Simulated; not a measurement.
Q: No, configuration [Rn] 5f14 7s2. All-electron calculation, Dirac Kohn-Sham, PBE, spin-unpolarised, spherical densities, finite nucleus; Fermi nuclear charge, rms radius 5.9 fm (estimated from 0.836 A^(1/3) + 0.57 fm). Program: a radial shooting solver on a logarithmic mesh with Libxc functionals. Some entries of the table are withheld. Estimate them.

| orbital | occ. | eigenvalue (eV) | <r> (bohr) | r(max) (bohr) |
|---|---|---|---|---|
| 1s1/2 | 2 | -149467.5 | 0.01162 | 0.006636 |
| 2s1/2 | 2 | -29075.18 | 0.04784 | 0.04114 |
| 2p1/2 | 2 | (1) | 0.03804 | 0.02831 |
| 2p3/2 | 4 | (2) | 0.04974 | 0.03864 |
| 3s1/2 | 2 | -7568.145 | 0.1253 | 0.1170 |
| 3p1/2 | 2 | -7150.672 | 0.1169 | 0.1074 |
| 3p3/2 | 4 | -5616.445 | 0.1377 | 0.1276 |
| 3d3/2 | 4 | -4960.388 | 0.1180 | 0.09730 |
| 3d5/2 | 6 | -4670.347 | 0.1240 | 0.1025 |
| 4s1/2 | 2 | -2035.050 | 0.2700 | 0.2592 |
| 4p1/2 | 2 | -1838.463 | 0.2666 | (3) |
| 4p3/2 | 4 | -1418.299 | 0.3060 | (4) |
| 4d3/2 | 4 | -1108.735 | 0.2991 | 0.2784 |
| 4d5/2 | 6 | -1035.037 | 0.3103 | 0.2888 |
| 4f5/2 | 6 | -627.1060 | 0.2921 | 0.2400 |
| 4f7/2 | 8 | -606.3916 | 0.2974 | 0.2445 |
| 5s1/2 | 2 | -469.1423 | 0.5464 | 0.5250 |
| 5p1/2 | 2 | -386.6672 | (5) | 0.5344 |
| 5p3/2 | 4 | -276.0818 | (6) | 0.6094 |
| 5d3/2 | 4 | -155.5506 | 0.7007 | 0.6422 |
| 5d5/2 | 6 | -139.3288 | 0.7288 | 0.6655 |
| 6s1/2 | 2 | -63.2334 | 1.210 | 1.100 |
| 6p1/2 | 2 | -38.5940 | 1.349 | 1.189 |
| 6p3/2 | 4 | -22.1385 | 1.655 | 1.419 |
| 5f5/2 | 6 | -6.9651 | 1.039 | 0.7775 |
| 5f7/2 | 8 | -4.6343 | 1.088 | 0.7949 |
| 7s1/2 | 2 | -4.1365 | (7) | 3.117 |

A: 
(1) 2p1/2 eigenvalue (eV): -28189.23
(2) 2p3/2 eigenvalue (eV): -21703.19
(3) 4p1/2 r(max) (bohr): 0.2540
(4) 4p3/2 r(max) (bohr): 0.2920
(5) 5p1/2 <r> (bohr): 0.5612
(6) 5p3/2 <r> (bohr): 0.6438
(7) 7s1/2 <r> (bohr): 3.768

Time and hardware: the calculation behind this took 0.24 s (wall time) on one thread (processor not recorded).
